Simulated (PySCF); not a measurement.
HF2GaS (SMILES [F][Ga]([F])[SH]), singlet, geometry from GFN2-xTB (such geometries of metal compounds can be far from the true shape); PBE0/cc-pVDZ, IEF-PCM(toluene) (PySCF).

The PySCF input:
```python
from pyscf import gto, scf, dft, solvent

mol = gto.M(
    atom='''
Ga   -0.238898    0.163125   -0.111972
F    -1.857512   -0.103443   -0.721646
F     0.218238    1.865589   -0.116494
S     1.253362   -1.289280    0.634526
H     2.105502   -0.287696    0.861967
''',
    basis='cc-pvdz',
    charge=0,
    spin=0,
    verbose=4,
)

mf = dft.RKS(mol)
mf.xc = 'pbe0'
mf = mf.PCM()
mf.with_solvent.method = 'IEF-PCM'
mf.with_solvent.eps = 2.3741
mf.with_solvent.vdw_scale = 1.1
mf.kernel()
```

The log (banner, timings and long lists left out):

```
PySCF version 2.14.0

[INPUT] verbose = 4
[INPUT] num. atoms = 5
[INPUT] num. electrons = 66
[INPUT] charge = 0
[INPUT] spin (= nelec alpha-beta = 2S) = 0
[INPUT] symmetry False subgroup None
[INPUT] Mole.unit = angstrom
[INPUT] Symbol           X                Y                Z      unit          X                Y                Z       unit  Magmom
[...]
nuclear repulsion = 360.40319995547
number of shells = 24
number of NR pGTOs = 177
number of NR cGTOs = 78
basis = cc-pvdz
ecp = {}

******** <class 'pyscf.solvent._attach_solvent.PCMRKS'> ********
method = PCMRKS
initial guess = minao
damping factor = 0
level_shift factor = 0
DIIS = <class 'pyscf.scf.diis.CDIIS'>
diis_start_cycle = 1
diis_space = 8
diis_damp = 0
SCF conv_tol = 1e-09
SCF conv_tol_grad = None
SCF max_cycles = 50
direct_scf = True
direct_scf_tol = 1e-13
XC library pyscf.dft.libxc version 7.1.2
    S. Lehtola, C. Steigemann, M. J. T. Oliveira, and M. A. L. Marques,  SoftwareX 7, 1–5 (2018)
XC functionals = pbe0
    C. Adamo and V. Barone,  J. Chem. Phys. 110, 6158 (1999)
    M. Ernzerhof and G. E. Scuseria,  J. Chem. Phys. 110, 5029 (1999)
radial grids:
    Treutler-Ahlrichs [JCP 102, 346 (1995); DOI:10.1063/1.469408] (M4) radial grids

becke partition: Becke, JCP 88, 2547 (1988); DOI:10.1063/1.454033
pruning grids: <function nwchem_prune>
grids dens level: 3
symmetrized grids: False
atomic radii adjust function: <function treutler_atomic_radii_adjust>
small_rho_cutoff = 0
******** <class 'pyscf.solvent.pcm.PCM'> (In testing) ********

WARN: PCM is an experimental feature. It is still in testing.
Features and APIs may be changed in the future.

lebedev_order = 29 (302 grids per sphere)
eps = 2.3741
frozen = False
Set gradient conv threshold to 3.16228e-05
Initial guess from minao.
tot grids = 78120
PCM E_diel = -0.000667185037062077
Solvent Energy = -0.000667185037062077
init E= -2522.4418334204
[...]
PCM E_diel = -0.0192413750680953
Solvent Energy = -0.0192413750680953
cycle= 1 E= -2522.70818013254  delta_E= -0.266  |g|= 0.882  |ddm|= 1.83
[...]
PCM E_diel = -0.00182958571543735
Solvent Energy = -0.00182958571543735
cycle= 2 E= -2522.42228855021  delta_E= 0.286  |g|= 1.58  |ddm|= 1.51
[...]
PCM E_diel = -0.00939955304718547
Solvent Energy = -0.00939955304718547
cycle= 3 E= -2522.85264552262  delta_E= -0.43  |g|= 0.0819  |ddm|= 0.947
[...]
PCM E_diel = -0.00952893733485589
Solvent Energy = -0.00952893733485589
cycle= 4 E= -2522.85421008015  delta_E= -0.00156  |g|= 0.0381  |ddm|= 0.122
[...]
PCM E_diel = -0.00933339776147627
Solvent Energy = -0.00933339776147627
cycle= 5 E= -2522.85466524762  delta_E= -0.000455  |g|= 0.00334  |ddm|= 0.041
[...]
PCM E_diel = -0.0093432235523806
Solvent Energy = -0.0093432235523806
cycle= 6 E= -2522.85466773147  delta_E= -2.48e-06  |g|= 0.00133  |ddm|= 0.00354
[...]
PCM E_diel = -0.00934522252955474
Solvent Energy = -0.00934522252955474
cycle= 7 E= -2522.85466802253  delta_E= -2.91e-07  |g|= 0.000706  |ddm|= 0.00111
[...]
PCM E_diel = -0.00934600750348306
Solvent Energy = -0.00934600750348306
cycle= 8 E= -2522.85466810978  delta_E= -8.73e-08  |g|= 9.44e-05  |ddm|= 0.000462
[...]
PCM E_diel = -0.0093458767690948
Solvent Energy = -0.0093458767690948
cycle= 9 E= -2522.85466811221  delta_E= -2.42e-09  |g|= 2.19e-05  |ddm|= 9.6e-05
[...]
PCM E_diel = -0.00934576788666586
Solvent Energy = -0.00934576788666586
cycle= 10 E= -2522.85466811234  delta_E= -1.37e-10  |g|= 2.18e-06  |ddm|= 2.51e-05
[...]
PCM E_diel = -0.0093457494269515
Solvent Energy = -0.0093457494269515
Extra cycle  E= -2522.85466811234  delta_E= 2.73e-12  |g|= 1.97e-06  |ddm|= 4.41e-06
converged SCF energy = -2522.85466811234
```
